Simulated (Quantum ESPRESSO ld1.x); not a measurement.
Q: The aim is the berkelium ion Bk3+ in [Rn] 5f8. What will ld1.x (Quantum ESPRESSO 7.5) do with this input?

```
 &input
    zed=97.0,
    iswitch=1,
    rel=1,
    dft='PBE',
    config='[Rn] 5f8',
    relpert=.true.,
    prefix='ld1',
    max_out_wfc=37,
    file_charge='ld1.rho',
 /
```

A: Refused. The program stops in ld1_readin with "perturbative SO-splitting for AE calculations with rel=0 only": the perturbative correction needs rel = 0.

Output (excerpt):

```
     Program LD1 v.7.5 starts

 %%%%%%%%%%%%%%%%%%%%%%%%%%%%%%%%%%%%%%%%%%%%%%%%%%%%%%%%%%%%%%%%%%%%%%%%%%%%%%
     Error in routine ld1_readin (1):
     perturbative SO-splitting for AE calculations with rel=0 only
 %%%%%%%%%%%%%%%%%%%%%%%%%%%%%%%%%%%%%%%%%%%%%%%%%%%%%%%%%%%%%%%%%%%%%%%%%%%%%%

     stopping ...
```

Run on one thread of a shared host, so times are rough (Intel(R) Xeon(R) Processor @ 2.60GHz): 0.48 s of CPU time, 0.5 s wall.
